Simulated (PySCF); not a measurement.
## Dipole response of Ac⁶⁸⁺ (actinium, charge +68)

[Ar] 3d3, high-spin 4F determinant. Calculation: PySCF 2.14, in an uncontracted even-tempered set (17 s from 21 bohr⁻², ratio 2.5; 13 p from 27 bohr⁻², ratio 2.5; 7 d from 27 bohr⁻², ratio 2.5; 4 f from 98 bohr⁻², ratio 2.7; 3 g from 150 bohr⁻², ratio 2.7); scalar relativity by spin-free X2C-1e. Coupled (time-dependent) response in atomic units; α is the mean over directions.

| method | mean α (bohr³) | C₆ (like pair) | S(−4) |
| --- | --- | --- | --- |
| UHF | 0.001249 | 5.294e-05 | 1.157e-06 |
| PBE0 | 0.001248 | 5.280e-05 | 1.159e-06 |

S(−4) is the Cauchy moment in α(ω) = α(0) + S(−4) ω² + …

Spin-orbit coupling is absent.

α(iu) at PBE0:

```tsv
u (hartree)	α(iu) (bohr³)
0	0.001248
5.00	0.001219
10.0	0.001144
20.0	0.0009327
30.0	0.0007406
40.0	0.0006015
50.0	0.0005054
75.0	0.0003681
100	0.0002950
150	0.0002108
250	0.0001241
```

A single London oscillator, α(iu) = α/(1 + u²/ω²), gives C₆ = (3/4) ω α². Matching the computed C₆ needs ω = 4 × 5.280e-05 / (3 × 0.001248²) = 45.2 hartree.

For an ion, C₆ is the dispersion term alone; charge-induced terms of lower order in 1/R come first.

Spin-orbit coupling is strong in this species (close to jj coupling), so the high-spin LS determinant is a model state, not a physical level.
